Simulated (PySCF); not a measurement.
Order these species by their calculated properties.

All species are isolated and taken at one optimised geometry, non-relativistic unless stated; the electronic structure was computed with PySCF and density fitting.

The conformers computed, where there is a choice (atom-mapped SMILES and torsion angles):
- `[CH3:1][O:2][B:3]([O:4][CH3:5])[CH:6]([CH3:7])[CH3:8]`: C1–O2–B3–O4 -1°, O2–B3–O4–C5 179°, O2–B3–C6–C7 -94°
- `[CH2:1]=[C:2]([OH:3])[CH:4]=[O:5]`: C1–C2–C4–O5 180°, H–O3–C2–C1 180°
- `[CH3:1][CH2:2][CH2:3][CH2:4][CH2:5][Br:6]`: C1–C2–C3–C4 179°, C2–C3–C4–C5 180°, C3–C4–C5–Br6 -66°

Problem. Rank by HOMO–LUMO gap, lowest first (CAM-B3LYP/def2-SVPD at PBE0-D3(BJ)/def2-SVP geometries).
A. `[CH3][Cu]<-[S]1CCCC1`
B. `[CH3][AlH2-][AsH3+]`
C. `c1ccc2C(=O)OC(c2c1)=O`
D. `COB(C(C)C)OC`

Solution. A (7.36 eV), C (8.04 eV), B (9.31 eV), D (10.43 eV).

Problem. Rank by lowest singlet excitation, lowest first (TDDFT CAM-B3LYP/def2-SVPD at PBE0-D3(BJ)/def2-SVP geometries).
A. `C=C(O)C=O`
B. `[O]=[Cr](=[O])([Cl])[Cl]`
C. `O=C1OC(=O)c2ccccc21`
D. `COB(OC)C(C)C`
E. `[CH3][AlH2-][AsH3+]`
F. `CCCCCBr`

Solution. B (3.05 eV), A (4.26 eV), C (4.53 eV), F (6.16 eV), E (6.51 eV), D (7.68 eV).

Problem. Rank by static isotropic polarisability, highest first (CAM-B3LYP/def2-SVPD at PBE0-D3(BJ)/def2-SVP geometries).
A. `[CH3][Cu]<-[S]1CCCC1`
B. `O=C1OC(=O)c2ccccc21`
C. `[CH3][AlH2-][AsH3+]`
D. `[O]=[Cr](=[O])([Cl])[Cl]`
E. `C=C(O)C=O`
F. `CCCCCBr`

Solution. A (104.8 au), B (97.0 au), F (84.7 au), C (79.7 au), D (68.4 au), E (47.4 au).

Problem. Give the two extremes of that set as polarisability volumes in Å³.

Solution. `C=C(O)C=O`: 7.03 Å³; `[CH3][Cu]<-[S]1CCCC1`: 15.53 Å³.

Problem. Rank by electronic spatial extent ⟨r²⟩ about the centre of nuclear charge, lowest first (CAM-B3LYP/def2-SVPD at PBE0-D3(BJ)/def2-SVP geometries).
A. `C=C(O)C=O`
B. `[CH3][AlH2-][AsH3+]`
C. `c1cccc2c1C(OC2=O)=O`
D. `CCCCCBr`
E. `[O]=[Cr](=[O])([Cl])[Cl]`
F. `COB(OC)C(C)C`

Solution. A (385 bohr²), B (699 bohr²), E (757 bohr²), F (1197 bohr²), C (1476 bohr²), D (1588 bohr²).

Problem. By how much do the two ends of that ranking differ?

Solution. By 1203 bohr², between `CCCCCBr` and `C=C(O)C=O`.

Problem. Rank by lowest triplet excitation (Tamm–Dancoff), lowest first (TDA CAM-B3LYP/def2-SVPD at PBE0-D3(BJ)/def2-SVP geometries).
A. `[CH3][AlH2-][AsH3+]`
B. `[CH3][Cu]<-[S]1CCCC1`
C. `[O]=[Cr](=[O])([Cl])[Cl]`
D. `C(CCC)CBr`
E. `O=C1OC(=O)C2=CC=CC=C12`
F. `COB(OC)C(C)C`

Solution. C (2.65 eV), E (3.66 eV), B (4.16 eV), D (5.54 eV), A (6.08 eV), F (7.31 eV).

Problem. Rank by HOMO energy, highest first (CAM-B3LYP/def2-SVPD at PBE0-D3(BJ)/def2-SVP geometries).
A. `O=C1OC(=O)C2=CC=CC=C12`
B. `O=CC(=C)O`
C. `[CH3][Cu]<-[S]1CCCC1`
D. `[O]=[Cr](=[O])([Cl])[Cl]`

Solution. C (-6.87 eV), B (-8.83 eV), A (-9.79 eV), D (-11.14 eV).

Cost: 7 timed runs behind this (TDDFT CAM-B3LYP/def2-SVPD; inputs of 5 to 21 atoms) needed 40 s to 24 min of wall time each (median 83 s), on 1 to 2 threads of various Arm Neoverse and Intel Xeon processors (where recorded). Some hosts were shared with other jobs, which can slow a run.
